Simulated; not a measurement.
One change: `CB(O)[SiH3]` becomes `CSB(C)O`.

PBE0-D4/def2-TZVP geometries, multiplicity 1. Each molecule was computed in one conformer, which needn't be the lowest.

```
                                                                                  property  `CB(O)[SiH3]`
                                                       HOMO energy (B3LYP/def2-TZVPP) / eV          -7.48
                                                      HOMO–LUMO gap (PBE0/def2-TZVPP) / eV           6.95
ideal-gas entropy at 298 K and 1 bar (rigid rotor, harmonic PBE0-D4/def2-TZVP) / J/(mol·K)            339
                                            zero-point energy (PBE0-D4/def2-TZVP) / kJ/mol          210.3
                                                     HOMO energy (ωB97M-V/def2-TZVPP) / eV          -9.82
                                                         LUMO energy (PBE/def2-TZVPP) / eV          -1.67
```

Task: Give the same properties after the change, and the shifts. (An estimate is asked.)

Result: Computed: 
| property | `CSB(C)O` | shift |
| --- | --- | --- |
| HOMO energy (B3LYP/def2-TZVPP) / eV | -6.83 | 0.65 |
| HOMO–LUMO gap (PBE0/def2-TZVPP) / eV | 7.58 | 0.63 |
| ideal-gas entropy at 298 K and 1 bar (rigid rotor, harmonic PBE0-D4/def2-TZVP) / J/(mol·K) | 351 | 12 |
| zero-point energy (PBE0-D4/def2-TZVP) / kJ/mol | 250.2 | 39.9 |
| HOMO energy (ωB97M-V/def2-TZVPP) / eV | -9.25 | 0.57 |
| LUMO energy (PBE/def2-TZVPP) / eV | -0.43 | 1.24 |

With PBE0 the HOMO rises by 0.60 eV and the LUMO rises by 1.24 eV, so the gap widens by about 0.64 eV. PBE moves the HOMO by 0.56 eV and ωB97M-V by 0.57 eV. The zero-point energy changes by 39.9 kJ/mol with +3 modes. Modes under 60 cm⁻¹, often nearly free rotors, make the harmonic entropy too high.

B3LYP here is the variant with VWN-RPA as its local correlation; programs differ in this.

Positive LUMOs are unbound, so they and the gaps depend on the basis.

Wall times of runs on species here (11 to 12 atoms): PBE0-D4/def2-TZVPP single point (2 runs), 3.4 to 3.8 s each; B97M-V/def2-TZVPP single point (2 runs), 11 s each; wB97M-V/def2-TZVPP single point (2 runs), 13 to 16 s each; PBE0-D4/def2-TZVP relaxation (2 runs), 25 to 63 s each; PBE0-D4/def2-TZVP vibrational analysis (2 runs), 3.1 to 3.2 min each. They ran on 2 to 4 threads of Arm Neoverse V1 or Intel Xeon Platinum 8259CL (where recorded). Some hosts were shared with other jobs. The program was a development build.
